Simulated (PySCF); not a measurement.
This PySCF input asks for the NMR shieldings of `N=C1[CH2][GeH](/[CH]=C\F)[CH2]1`, C$_{5}$H$_{8}$FGeN; the geometry comes from GFN2-xTB.

```python
import basis_set_exchange as bse
import numpy as np
from pyscf import gto, dft
from pyscf.prop import nmr

atoms = """
N    -2.794511   -0.881597   -0.028007
C    -1.808406   -0.152861   -0.281281
C    -0.777708   -0.236404   -1.392112
Ge    0.486159    0.734139   -0.184930
C     1.628456   -0.476309    0.844476
C     2.942501   -0.376974    0.846101
F     3.551718    0.586991    0.130888
C    -1.329385    0.950977    0.622084
H    -2.973204   -1.621596   -0.704995
H    -0.581899   -1.249546   -1.740965
H    -1.090725    0.363812   -2.246677
H     1.250679    1.936719   -0.691511
H     1.169439   -1.262327    1.422672
H     3.656391   -0.996075    1.373440
H    -1.802078    1.893190    0.346760
H    -1.535026    0.764654    1.672648
"""
names = dict.fromkeys(["N", "C", "Ge", "F", "H"], "pcSseg-1")
basis = {el: gto.basis.parse(bse.get_basis(n, elements=[el], fmt="nwchem")) for el, n in names.items()}
mol = gto.M(atom=atoms, basis=basis, charge=0, verbose=0)
mf = dft.RKS(mol, xc="PBE0")
mf.grids.level = 2
mf.grids.alignment = dft.numint.BLKSIZE   # the property module wants whole blocks of grid points
mf.conv_tol = 1e-9
mf.kernel()

calc = nmr.RKS(mf)   # GIAO
C = mf.mo_coeff
Co = C[:, mf.mo_occ > 0]
resp = mf.gen_response(singlet=True, hermi=2)
def vind(x):   # induced exchange potential for any number of trial vectors
    d = np.einsum("pi,xij,qj->xpq", C, 2 * x.reshape(-1, C.shape[1], Co.shape[1]), Co, optimize=True)
    return np.einsum("xpq,pi,qj->xij", resp(d - d.transpose(0, 2, 1)), C, Co, optimize=True).ravel()
mo1, _ = nmr.rhf.solve_mo1(calc, with_cphf=vind)
sigma = calc.kernel(mo1)
for i, s in enumerate(sigma):   # ppm
    w = np.linalg.eigvalsh((s + s.T) / 2)
    print("%2d %-2s iso %8.1f  s11 %8.1f  s22 %8.1f  s33 %8.1f" % (i, mol.atom_pure_symbol(i), w.mean(), *w))
```

Q: Give the expected output.

A: 
```
 0 N  iso    -74.0  s11   -361.6  s22    -53.4  s33    193.1
 1 C  iso      6.2  s11   -102.2  s22      5.2  s33    115.5
 2 C  iso    147.7  s11    108.5  s22    151.0  s33    183.6
 3 Ge iso   1500.0  s11   1366.7  s22   1450.1  s33   1683.1
 4 C  iso     77.8  s11    -31.6  s22    103.2  s33    161.8
 5 C  iso     17.6  s11    -98.6  s22     74.9  s33     76.5
 6 F  iso    261.8  s11    139.0  s22    283.9  s33    362.4
 7 C  iso    149.4  s11    114.6  s22    151.0  s33    182.6
 8 H  iso     21.5  s11     13.5  s22     24.9  s33     26.2
 9 H  iso     29.6  s11     25.3  s22     27.9  s33     35.6
10 H  iso     28.8  s11     25.2  s22     27.0  s33     34.1
11 H  iso     26.3  s11     18.6  s22     22.7  s33     37.5
12 H  iso     26.4  s11     24.4  s22     25.3  s33     29.4
13 H  iso     24.3  s11     21.2  s22     23.4  s33     28.2
14 H  iso     28.7  s11     25.4  s22     26.6  s33     34.2
15 H  iso     29.2  s11     24.9  s22     27.0  s33     35.7
```

These numbers come from an equivalent density-fitted implementation of the same equations, which agrees with the script to about 0.01 ppm for H and up to a few tenths of a ppm for heavy atoms, so last digits may differ.

Relativistic effects, spin–orbit coupling among them, are left out; they matter for Ge and for the light atoms bonded to it.

Size and cost of the density-fitted run: 200 basis functions, 35 s wall time on 1 thread of an Arm Neoverse V2, shared host; peak memory 0.84 GiB.
